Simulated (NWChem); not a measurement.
|  | SMILES | formula | geometry optimised at |
|---|---|---|---|
| A | [OH][GaH][Cl] | GaH2OCl | B3LYP/6-31G* (spherical d) |
| B | [OH][Ga]([Cl])[Br] | GaHOBrCl | B3LYP/6-31G* (spherical d) |
| C | CC[Se]O | C2H6OSe | PBE0/def2-SVP |
| D | CC[Te]O | C2H6OTe | PBE0/def2-SVP |

Q: Rank by lowest singlet excitation energy, lowest first, as NWChem gives it at PBE0/def2-SVPD, TDA; def2 core potentials past Kr. Flexible species stand in one conformer each, which need not be the lowest.

A: D (2.96 eV), C (3.81 eV), B (5.49 eV), A (6.19 eV)
